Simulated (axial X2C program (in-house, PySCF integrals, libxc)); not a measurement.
# Spin–orbit effects down a group: molecules with C (ions), HF

All values come from calculations with an in-house all-electron X2C program for linear molecules (integrals from PySCF), spin-free (one-electron X2C) or two-component (2c: spin–orbit coupling with atomic mean-field Coulomb and Gaunt terms, which also bring small scalar terms), in Dyall basis sets with cores contracted in-house; open shells are unrestricted.

Basis sets: Ba dyall-cv3z, Be dyall-cv3z, C dyall-v3z, Ca dyall-cv3z, Mg dyall-cv3z, Ra dyall-cv3z, Sr dyall-cv3z.

```
molecule   spin-free state  Re (Å)  ωe (cm⁻¹)  De (eV)  2c state  Re 2c (Å)  ωe 2c (cm⁻¹)  De 2c (eV)
    BeC⁺  M_S = 3/2, Λ = 0   1.561     1198.6     2.10   Ω = 3/2      1.561        1198.6        2.10
    MgC⁺  M_S = 3/2, Λ = 0   1.960      700.3     0.73   Ω = 3/2      1.960         700.1        0.73
    CaC⁺  M_S = 3/2, Λ = 0   2.215      594.6     1.55   Ω = 3/2      2.215         594.5        1.55
    SrC⁺  M_S = 3/2, Λ = 0   2.350      522.3     1.65   Ω = 3/2      2.350         522.3        1.65
    BaC⁺  M_S = 3/2, Λ = 0   2.471      479.8     2.11   Ω = 3/2      2.470         480.0        2.11
    RaC⁺  M_S = 3/2, Λ = 0   2.560      457.7     1.67   Ω = 3/2      2.556         459.6        1.68
```

Q: Work out the shifts from the spin-free to the two-component result.

A: 

```csv
molecule,2c state,ΔRe (Å),Δωe (cm⁻¹),ΔDe (eV)
BeC⁺,Ω = 3/2,0.000,0.0,0.00
MgC⁺,Ω = 3/2,0.000,-0.2,0.00
CaC⁺,Ω = 3/2,0.000,-0.1,0.00
SrC⁺,Ω = 3/2,0.000,0.0,0.00
BaC⁺,Ω = 3/2,-0.001,0.2,0.00
RaC⁺,Ω = 3/2,-0.004,1.9,0.01
```

Shifts of one unit in the last digit are rounding.

Fragments in 2c: C + Be+, Mg+ + C, Ca+ + C, Sr+ + C, Ba+ + C, Ra+ + C. Each entry is the lowest single determinant of a limited PBE0 search at one distance. De goes to single-determinant-based atoms at the same level (for ions the charge split of lowest energy) and is withheld (n/a) where an atom does not fit its ground term or J level. Main or longest-lived isotopes. One determinant is a doubtful description, or other states lie close, for BeC⁺, MgC⁺, CaC⁺, SrC⁺, BaC⁺, RaC⁺; these need not be ground states, and all values refer to the states named. With several unpaired electrons the Ω given is that of one determinant, not necessarily of the lowest component. Some light 2c atoms are not at their ground J level, so De misses part of their lowering (0.04 eV or less).

Run times: 12 timed runs behind this (inputs of 2 atoms) took 0.65 to 12 s of wall time each (median 2 s), on one thread of various Arm Neoverse and Intel Xeon processors (where recorded). Some hosts were shared with other jobs, which can slow a run.
